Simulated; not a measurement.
InCl2Me (CH3Cl2In), relaxed as a singlet with RKS r2SCAN-D4/def2-SVP, starting from the GFN2-xTB geometry. Force threshold 0.02 eV/Å.

In the def2 sets In takes a core potential; there is no spin–orbit coupling.

Start:

```xyz
7

In   -0.066    1.049   -0.062
Cl   -0.746    2.389    1.690
Cl    0.450    2.254   -1.963
C     0.073   -1.173    0.067
H     1.041   -1.425    0.490
H    -0.024   -1.574   -0.937
H    -0.727   -1.519    0.715
```

| step | energy (eV) | largest force component (eV/Å) | SCF passes |
| --- | --- | --- | --- |
| 1 | -31298.9426 | 1.400 | 27 |
| 2 | -31299.0111 | 0.380 | 28 |
| 3 | -31299.0195 | 0.035 | 30 |
| 4 | -31299.0196 | 0.013 | 30 |

Force components are those of the run's own axes.

End:

```tsv
atom	x (Å)	y (Å)	z (Å)
In1	-0.066	0.993	-0.060
Cl2	-0.748	2.385	1.710
Cl3	0.460	2.247	-1.979
C4	0.065	-1.142	0.063
H5	1.046	-1.397	0.491
H6	-0.025	-1.571	-0.944
H7	-0.733	-1.515	0.719
```

By distances, no bond broke or formed. The bond that changes most is In1–C4, from 2.23 to 2.14 Å (atoms count from 1).

No frequencies were taken in this run, so the end may be a saddle point.

Run time 7.5 s (4 threads of Arm Neoverse V2 on a shared host).
